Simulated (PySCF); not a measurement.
GaO, doublet, at a GFN2-xTB geometry (such geometries of metal compounds can be far from the true shape).

Input for PySCF:
```python
from pyscf import gto, scf, dft

mol = gto.M(
    atom='''
Ga   -0.00000000   -0.00000000   -0.33770072
O     0.00000000    0.00000000    1.30859028
''',
    basis='def2-svp',
    spin=1,
    verbose=4,
)

mf = dft.UKS(mol)
mf.xc = 'tpss'
mf.kernel()
```

### Question
What does this run give for the dipole moment, Mulliken (on the basis functions themselves) charges in atom order, number of basis functions, HOMO energy, nuclear repulsion energy, <S^2>?

### Answer

```
Property                                                                         Value
------------------------------------------------------------------  ------------------
dipole moment                                                                   3.13 D
Mulliken (on the basis functions themselves) charges in atom order  Ga1 0.37, O2 -0.37
number of basis functions                                                           46
HOMO energy                                                                   -6.69 eV
nuclear repulsion energy                                                    79.7161 Eh
<S^2>                                                                            0.755
```

These values belong to the state on which the SCF converged, which isn't shown to be the lowest.
